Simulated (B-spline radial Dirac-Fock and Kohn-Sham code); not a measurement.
Mc 5f7/2: cross section and angular parameters

System: atomic moscovium, [Rn] 5f14 6d10 7s2 7p3 (predicted ground configuration); threshold 119.1 eV (orbital energy of the model). Calculated with a radial finite-basis atomic code, using Dirac-Hartree-Slater photoionisation with a Latter tail; cross sections with all multipoles, angular parameters from the dipole term and its interference with E2.

The run's input, task.json:

```json
{"items": [{
  "Z": 115,
  "q": 0,
  "cfg": [[1, 0, 2], [2, 0, 2], [2, 1, 6], [3, 0, 2], [3, 1, 6], [3, 2, 10], [4, 0, 2], [4, 1, 6], [4, 2, 10], [4, 3, 14], [5, 0, 2], [5, 1, 6], [5, 2, 10], [5, 3, 14], [6, 0, 2], [6, 1, 6], [6, 2, 10], [7, 0, 2], [7, 1, 3]],
  "A": 290,
  "rrms": 6.1036,
  "do": "xps",
  "hv": [56.0, 100, 107.0, 110.0, 114.0, 142.0, 150, 184.0, 222.0, 300, 389.0, 572.0, 639.0, 683.0, 883.0, 1360.0, 1486.9, 1750.0, 1990.0, 3670.0, 5340.0, 5414.7, 7200.0, 8047.8, 9251.7, 9270.0, 10600.0, 11200.0, 12000, 12400.0]
}]}
```

Run with: `python xray2_run.py task.json out`

```tsv
hν (eV)	σ (kb)	β	γ	δ
142	941	1.968	0.013	0.000
150	2160	1.630	0.003	0.002
184	24600	0.383	-0.013	0.000
222	4990	0.541	-0.025	-0.013
300	271	1.609	-0.565	0.010
389	150	-0.990	-0.603	0.309
572	386	-0.004	0.096	0.074
639	400	0.188	0.110	0.047
683	397	0.287	0.106	0.035
883	337	0.590	0.049	0.007
1360	182	0.918	-0.047	0.008
1486.9	154	0.965	-0.052	0.012
1750	110	1.035	-0.043	0.022
1990	83.1	1.077	-0.017	0.031
3670	?	?	?	?
5340	5.51	1.105	0.697	0.142
5414.7	5.27	1.103	0.712	0.144
7200	2.07	1.043	1.040	0.199
8047.8	1.42	1.015	1.175	0.224
9251.7	0.872	0.977	1.348	0.260
9270	0.865	0.977	1.351	0.260
10600	0.535	0.939	1.522	0.299
11200	0.438	0.922	1.593	0.316
12000	0.339	0.902	1.681	0.339
12400	0.300	0.891	1.723	0.350
```

Q: Give the values at 3670 eV.

A: σ = 17.0 kb, β = 1.146, γ = 0.330, δ = 0.090.
